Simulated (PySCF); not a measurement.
# A series of derivatives of N#CC([SiH3])C=O

Parent skeleton `[N:1]#[C:2][CH:3]([SiH3:4])[CH:5]=[O:6]`; one hydrogen on atom 3 is replaced by X. Hydrogens on one atom are averaged.

PySCF 2.14 calculation with shieldings: GIAO PBE0/pcSseg-1 and GFN2-xTB geometry; a single conformation, gas phase, equivalent nuclei averaged, non-relativistic Hamiltonian.

Scale: NH3 for 15N (σ = 267.73 ppm); 13C (σ = 186.93 ppm) and 29Si (σ = 349.16 ppm) and 1H (σ = 31.72 ppm) vs TMS; 17O (σ = 336.08 ppm) vs H2O (reference shieldings calculated alike).

Known members:
| X | N1 | C2 | C3 | Si4 | C5 | O6 | H(Si4) | H(C5) |
| --- | --- | --- | --- | --- | --- | --- | --- | --- |
| nPr | 311.3 | 123.7 | 43.8 | -49.7 | 201.5 | 673.5 | 4.05 | 9.95 |
| cBu | 313.3 | 123.0 | 51.3 | -57.3 | 200.8 | 680.1 | 3.93 | 9.94 |
| propynyl | 305.7 | 119.0 | 31.9 | -44.5 | 201.3 | 697.8 | 4.20 | 9.92 |
| OiPr | 320.3 | 120.7 | 73.9 | -46.6 | 205.7 | 699.4 | 4.09 | 10.14 |

Four more derivatives gave (δ, ppm):
```tsv
compound	N1	C2	C3	Si4	C5	O6	H(Si4)	H(C5)
1	327.6	117.9	76.5	-65.0	191.0	650.8	4.68	9.58
2	311.7	123.5	41.2	-55.3	199.6	673.0	3.97	10.00
3	322.6	118.3	71.0	-48.8	201.4	621.3	4.26	9.65
4	318.0	120.9	40.2	-52.3	198.1	670.1	4.29	9.91
```

Their substituents are CH2CN, OCHO, OSiH3, allyl. Which is which?

Answers

1: X = OCHO (N#C[C@]([SiH3])(C=O)OC=O); 2: X = allyl (C=CC[C@]([SiH3])(C#N)C=O); 3: X = OSiH3 (N#C[C@@]([SiH3])(C=O)O[SiH3]); 4: X = CH2CN (N#CC[C@@]([SiH3])(C#N)C=O).

Unscaled 17O shifts of doubly bonded oxygen tend to come out too high, by tens of ppm or more. Experimental scales use liquid or dissolved standards, which lie at an offset from isolated NH3 (liquid NH3: subtract about 20 ppm) and H2O (liquid H2O: subtract about 36 ppm). Unscaled 15N shifts of sp2 nitrogen come out 20 to 40 ppm too high even then.

Run times: 8 timed runs behind this (PBE0/pcSseg-1 NMR shielding; inputs of 14 to 21 atoms) needed 28 s to 1.9 min of wall time each (median 69 s), on one thread of Arm Neoverse N1 or Arm Neoverse V1. The hosts were shared with other jobs, which can slow a run.
